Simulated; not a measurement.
Molecule: hydrogen fluoride with 1 H2O, sum formula H₃OF, charge 0, multiplicity 1. 
Structure (B3LYP-D3(BJ)/def2-TZVP minimum search):
SMILES: F.O
```xyz
5

F      0.4907     0.3324    -1.2712
H      0.0969     0.1289    -0.4371
O     -0.5016    -0.2696     1.0929
H     -0.3958    -1.1993     1.3235
H     -0.1045     0.2356     1.8112
```

Basis-set convergence of Hartree-Fock and CCSD(T) correlation energies (hartree) with the program. Cores are frozen in the correlated levels unless marked. No spin-orbit coupling. No relativistic terms.

```csv
basis,functions,E(HF),"E(corr, CCSD(T))"
def2-SVPD,70,-175.93071,-0.45235
def2-TZVPPD,131,-176.14022,-0.56238
def2-QZVPPD,231,-176.14738,-0.60418
```

Extrapolating the two largest sets (X = 3 and 4) as X^-3: E(corr) = (64·(-0.60418) - 27·(-0.56238))/37 = -0.6347 Eh, an estimate of the basis-set limit. The largest set recovers 95.2 % of it, the smallest 71.3 %.
